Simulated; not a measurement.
Og XXXVII, configuration [Hg] 6p2 (not the ground configuration). Method: scalar-relativistic Kohn-Sham, BLYP, spin-polarised, spherical densities, finite nucleus; open shells are filled with parallel spins first (spin-orbit coupling, left out, can overturn this in heavy ions); Fermi nuclear charge, rms radius 6.14 fm (estimated from 0.836 A^(1/3) + 0.57 fm); computed with a radial shooting solver on a logarithmic mesh with Libxc functionals. Some entries of the table are withheld. Estimate them.

| orbital | occ. | eigenvalue (Ry) | r(max) (bohr) | <r^2> (bohr^2) |
|---|---|---|---|---|
| 1s up | 1 | -16452.72 | 0.004488 | 0.0001153 |
| 1s down | 1 | -16452.69 | 0.004488 | 0.0001153 |
| 2s up | 1 | -3511.696 | 0.03068 | 0.001664 |
| 2s down | 1 | -3511.676 | 0.03068 | 0.001664 |
| 2p up | 3 | -2549.685 | 0.02960 | 0.001858 |
| 2p down | 3 | -2549.659 | 0.02960 | 0.001858 |
| 3s up | 1 | -1016.015 | 0.08997 | 0.01097 |
| 3s down | 1 | -1015.992 | 0.08997 | 0.01097 |
| 3p up | 3 | -761.1553 | 0.1006 | 0.01387 |
| 3p down | 3 | -761.1331 | 0.1006 | 0.01387 |
| 3d up | 5 | -624.0209 | 0.08390 | 0.01199 |
| 3d down | 5 | -623.9997 | 0.08390 | 0.01199 |
| 4s up | 1 | -356.4847 | 0.1996 | 0.04857 |
| 4s down | 1 | -356.4539 | 0.1996 | 0.04857 |
| 4p up | 3 | -273.6318 | 0.2282 | 0.06382 |
| 4p down | 3 | -273.6008 | 0.2282 | 0.06381 |
| 4d up | 5 | -221.3913 | 0.2311 | 0.06863 |
| 4d down | 5 | -221.3585 | 0.2311 | 0.06862 |
| 4f up | 7 | -175.7236 | 0.1929 | 0.06038 |
| 4f down | 7 | -175.6924 | 0.1929 | 0.06036 |
| 5s up | 1 | -153.5487 | 0.3907 | 0.1754 |
| 5s down | 1 | -153.4847 | 0.3907 | 0.1753 |
| 5p up | 3 | -123.8463 | 0.4500 | 0.2322 |
| 5p down | 3 | -123.7779 | 0.4501 | 0.2320 |
| 5d up | 5 | -102.9492 | 0.4844 | 0.2736 |
| 5d down | 5 | -102.8620 | 0.4843 | 0.2728 |
| 5f up | 0 | -84.07316 | 0.4994 | 0.3050 |
| 5f down | 0 | -83.96067 | 0.4990 | 0.3035 |
| 6s up | 1 | -82.70248 | (1) | 0.5216 |
| 6s down | 1 | -82.41128 | (2) | 0.5198 |
| 6p up | 2 | -70.24521 | 0.7962 | 0.6715 |
| 6p down | 0 | -69.89755 | 0.7952 | 0.6724 |
| 6d up | 0 | -60.70479 | 0.8714 | 0.8004 |
| 6d down | 0 | -60.38377 | 0.8716 | 0.8061 |
| 7s up | 0 | -52.16626 | (3) | 1.253 |
| 7s down | 0 | -52.11088 | (4) | 1.271 |

Answer. 
(1) 6s up r(max) (bohr): 0.6966
(2) 6s down r(max) (bohr): 0.6951
(3) 7s up r(max) (bohr): 1.121
(4) 7s down r(max) (bohr): 1.126

The calculation behind this took 0.49 s (wall time) on one thread of Intel Xeon Platinum 8259CL. The host was shared with other jobs.
